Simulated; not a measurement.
The same substitution along the group B, Al, Ga, In.

Program: an electronic-structure code. Geometries: PBE0-D4/def2-TZVP. ΔE: electronic, gas phase. CBS: MP2 limit from def2 TZ/QZ plus the TZ coupled-cluster correction, frozen cores. Functionals use def2-TZVPP. Elements past krypton have def2 core potentials. For Ga, In, Sn outer-core shells are correlated without core-valence functions, which leaves a few kJ/mol of doubt a bond. Scalar relativity is left out up to krypton. Each species was taken in one conformer, which may not be the lowest.

```tsv
reaction	CCSD(T)/CBS(def2) (eV)
`CNB(Cl)Cl` + `[SH][Sn][SH]` → `C[S][Sn][SH]` + `NB(Cl)Cl`	-0.19
`C[NH][Al]([Cl])[Cl]` + `[SH][Sn][SH]` → `C[S][Sn][SH]` + `[NH2][Al]([Cl])[Cl]`	-0.33
`C[NH][Ga]([Cl])[Cl]` + `[SH][Sn][SH]` → `C[S][Sn][SH]` + `[NH2][Ga]([Cl])[Cl]`	-0.29
`C[NH][In]([Cl])[Cl]` + `[SH][Sn][SH]` → `C[S][Sn][SH]` + `[NH2][In]([Cl])[Cl]`	?
```

Problem. Fill in the missing values. (An estimate is asked.)

Solution. Computed: `C[NH][In]([Cl])[Cl]` + `[SH][Sn][SH]` → `C[S][Sn][SH]` + `[NH2][In]([Cl])[Cl]`: -0.32 eV.

Largest T1 diagnostic: 0.016, for `[SH][Sn][SH]`.

Wall times of runs on species here (5 to 9 atoms): PBE0-D4/def2-TZVPP single point (10 runs), 2 to 4.7 s each; PBE0-D4/def2-TZVP vibrational analysis (8 runs), 55 s to 2.7 min each. They ran on 2 to 4 threads of various AMD EPYC and Arm Neoverse processors (where recorded). Some hosts were shared, so the times are rough. The program was a development build.
